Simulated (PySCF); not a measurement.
These are M06-2X/def2-TZVP // B3LYP-D3(BJ)/def2-TZVP (PySCF 2.14.0) values and carry that method's errors. Gas-phase values, no solvent. One relaxed conformer stands for a flexible species; it need not be the lowest. Excitations are Tamm–Dancoff values on a coarser integration grid. The basis has no diffuse functions, so Rydberg states are missing or too high.

Reference species (SMILES): `N#C/C=C/C[SiH3]` (neutral, multiplicity 1).

The T1 excitation (TDA) is 3.96 eV. The HOMO–LUMO gap is 8.27 eV and the HOMO is -8.82 eV.

Changed species: `C/C([SiH3])=C\C#N`.

Q: What does the change do to the T1 excitation (TDA), HOMO–LUMO gap and HOMO?

A: the T1 excitation (TDA) is nearly the same; the HOMO–LUMO gap increases by 0.09 eV, to 8.36 eV; the HOMO decreases by 0.39 eV, to -9.21 eV.
